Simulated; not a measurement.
Reactions of CH5FGe (`[CH3][GeH2][F]`).

Calculated with an electronic-structure code (gas phase, PBE0-D4/def2-TZVP geometries, no zero-point term in ΔE). CBS: MP2 limit from def2 TZ/QZ plus the TZ coupled-cluster correction, frozen cores. This one scheme is used for every species, atoms too. Open shells (•) are unrestricted, without spin–orbit coupling. Spin–orbit coupling would lower the free atoms: a little for C, F; clearly for Ge. For Ge outer-core shells are correlated without core-valence functions, so the limit isn't a true one: a few kJ/mol of doubt a bond, and 10 to 20 or more in all where bonds break to atoms. Scalar relativity is left out up to krypton. Each species was taken in one conformer, which may not be the lowest.

Problem. Order these by ΔE at CCSD(T)/CBS, lowest first. (An estimate is asked.)
A. `[CH3][GeH2][F]` → F• + `[CH3][GeH2]`•
B. `[CH3][GeH2][F]` + silanol → `[F][GeH2][O][SiH3]` + CH₄
C. `[CH3][GeH2][F]` → H–F + `[CH3][GeH]`
D. `[CH3][GeH2][F]` + `CN[SiH2]N` → `CN[SiH2]NC` + `[F][GeH3]`
E. `[CH3][GeH2][F]` + `C1=CC1` → `[CH3][GeH2][C]1=CC1` + H–F
F. `[CH3][GeH2][F]` → C• + F• + Ge• + 5 H•
G. `[CH3][GeH2][F]` + CH₃OH → `C[O][GeH2][CH3]` + H–F
H. `[CH3][GeH2][F]` + `C#CO` → `C#C[O][GeH2][CH3]` + H–F

Solution. B (-64.1 kJ/mol), H (+7.6 kJ/mol), G (+28.7 kJ/mol), E (+49.7 kJ/mol), D (+83.3 kJ/mol), C (+224.0 kJ/mol), A (+560.2 kJ/mol), F (+2689.1 kJ/mol).

Largest T1 diagnostic: 0.013, for `C#CO`.

Wall-clock times of runs on species here (2 to 15 atoms): PBE0-D4/def2-TZVP relaxation (16 runs), 0.76 to 87 s each on 2 to 4 threads, plus one NVIDIA H100 GPU for one of the runs; PBE0-D4/def2-TZVP vibrational analysis (13 runs), 1.2 to 99 s each on 2 to 4 threads. They ran on various AMD EPYC, Arm Neoverse and Intel Xeon processors (where recorded). Some hosts and some GPUs were shared, and the program was a development build.
